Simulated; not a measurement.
Kinetic energies: the exact non-interacting value of the Kohn-Sham orbitals and orbital-free approximations, as 100 (|E| - |E exact|)/|E exact|, negative where the magnitude is too small. Species: K+ [Ar]; Be [He] 2s2; At2+ [Hg] 6p3. All-electron calculation, non-relativistic Kohn-Sham, PBE, spin-polarised, spherical densities, point nucleus. Program: a radial shooting solver on a logarithmic mesh with Libxc functionals. Every spin shell is full or empty, so the densities are truly spherical. Functionals are evaluated on that one density, not self-consistently.

| functional | K+ | Be | At2+ |
|---|---|---|---|
| exact (hartree) | 598.913 | 14.5583 | 21265.0 |
| Thomas-Fermi | -6.98 | -10.21 | -4.51 |
| TF + vW | +50.56 | +83.33 | +30.17 |
| TF + vW/9 | -0.59 | +0.18 | -0.66 |
| LC94 | +0.13 | +0.14 | +0.04 |
| APBEK | +0.25 | +0.14 | +0.06 |
| revAPBEK | +0.57 | +0.97 | +0.19 |
| Perdew 92 | -0.58 | +0.20 | -0.65 |
| Thakkar | -0.14 | +0.38 | -0.78 |
| Pearson | -1.40 | -4.16 | -0.81 |
| PG1 | +22.97 | +46.94 | +12.13 |

Timing: 3 timed runs behind this took 0.08 to 0.31 s of wall time each, on one thread (processor not recorded).
